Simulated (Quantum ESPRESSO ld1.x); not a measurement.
Question: The mean radii <r> (bohr) of the occupied orbitals of an atom or ion are listed with their occupations. All-electron calculation, Dirac Kohn-Sham, revPBE, spin-unpolarised, spherical densities, point nucleus. Program: ld1.x of Quantum ESPRESSO 7.5.

| orbital | occ. | <r> |
|---|---|---|
| 1s1/2 | 2 | 0.01431 |
| 2s1/2 | 2 | 0.05940 |
| 2p1/2 | 2 | 0.04832 |
| 2p3/2 | 4 | 0.05815 |
| 3s1/2 | 2 | 0.1545 |
| 3p1/2 | 2 | 0.1455 |
| 3p3/2 | 4 | 0.1632 |
| 3d3/2 | 4 | 0.1410 |
| 3d5/2 | 6 | 0.1463 |
| 4s1/2 | 2 | 0.3374 |
| 4p1/2 | 2 | 0.3365 |
| 4p3/2 | 4 | 0.3723 |
| 4d3/2 | 4 | 0.3709 |
| 4d5/2 | 6 | 0.3819 |
| 4f5/2 | 6 | 0.3760 |
| 4f7/2 | 8 | 0.3815 |
| 5s1/2 | 2 | 0.7143 |
| 5p1/2 | 2 | 0.7474 |
| 5p3/2 | 4 | 0.8268 |
| 5d3/2 | 4 | 0.9401 |
| 5d5/2 | 6 | 0.9686 |
| 6s1/2 | 2 | 1.550 |
| 6p1/2 | 2 | 1.704 |
| 6p3/2 | 2 | 1.877 |

Name the element and its charge. Open shells, if any, fill j = l - 1/2 first.

Answer: Z = 89, actinium, charge +5: Ac5+ in [Hg] 6p4. The 1s radius gives Z: for a bare nucleus <r> = (2 gamma + 1)/(2Z) with gamma = sqrt(1 - (Z/c)^2), 0.01416 bohr for Z = 89, and screening makes it slightly larger (0.01431 here). The occupations add up to 84, and the charge is Z minus that.

Time and hardware: the run behind this took 0.91 s of wall time on one thread (processor not recorded).
